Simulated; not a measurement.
Lv, 116 electrons, occupied as [Rn] 5f14 6d10 7s1 7p4 7d1 (a chosen configuration; the ground configuration is not known).

All-electron calculation, Dirac Kohn-Sham, exchange-only PBE, spin-unpolarised, spherical densities, finite nucleus; open shells fill j = l - 1/2 first; Fermi nuclear charge, rms radius 6.12 fm (estimated from 0.836 A^(1/3) + 0.57 fm). Program: a radial shooting solver on a logarithmic mesh with Libxc functionals.

Energy parts (hartree):
part                    energy
total              -52231.0014
kinetic             77909.3222
electron-nucleus  -147708.6545
Hartree             18317.3778
exchange             -749.0469

Orbitals (lengths in bohr, moments of r in powers of bohr):
orbital	occ.	eigenvalue (hartree)	<r>	<r^4>
1s1/2	2	-7753.607	0.009155	4.950e-08
2s1/2	2	-1604.275	0.03748	5.759e-06
2p1/2	2	-1570.210	0.02864	2.895e-06
2p3/2	4	-1080.756	0.04281	9.979e-06
3s1/2	2	-433.8157	0.1000	0.0002101
3p1/2	2	-415.7108	0.09192	0.0001661
3p3/2	4	-296.6200	0.1172	0.0004037
3d3/2	4	-266.8761	0.09964	0.0002407
3d5/2	6	-247.5273	0.1063	0.0002987
4s1/2	2	-126.4825	0.2148	0.003929
4p1/2	2	-117.2776	0.2096	0.003721
4p3/2	4	-82.94103	0.2552	0.007928
4d3/2	4	-68.35044	0.2462	0.007402
4d5/2	6	-63.04065	0.2580	0.008813
4f5/2	6	-43.94862	0.2368	0.006997
4f7/2	8	-42.36797	0.2423	0.007585
5s1/2	2	-34.30074	0.4225	0.05540
5p1/2	2	-30.05561	0.4271	0.05923
5p3/2	4	-19.96368	0.5146	0.1239
5d3/2	4	-13.71122	0.5396	0.1580
5d5/2	6	-12.32209	0.5646	0.1891
6s1/2	2	-7.06979	0.8447	0.8751
6p1/2	2	-5.44735	0.8905	1.107
5f5/2	6	-4.85815	0.6347	0.3490
5f7/2	8	-4.54474	0.6495	0.3836
6p3/2	4	-3.14237	1.107	2.680
6d3/2	4	-1.21326	1.354	6.763
6d5/2	6	-1.00643	1.445	8.908
7s1/2	1	-0.89886	1.946	26.36
7p1/2	2	-0.50162	2.276	53.24
7p3/2	2	-0.23817	3.131	202.4
7d3/2	1	-0.01616	8.768	20320
7d5/2	0	-0.01388	9.764	29830

The highest occupied level is 7d3/2 at -0.440 eV. Summed over all electrons, <r^2> = 180.7 bohr^2, which gives a Langevin (diamagnetic) susceptibility term of -143 x 10^-6 cm^3/mol. The electron density at the nucleus is 5.052e+07 e/bohr^3. The density falls to 0.001 e/bohr^3 at r = 4.89 bohr.

Run time: the calculation behind this needed 0.22 s on one thread (processor not recorded).
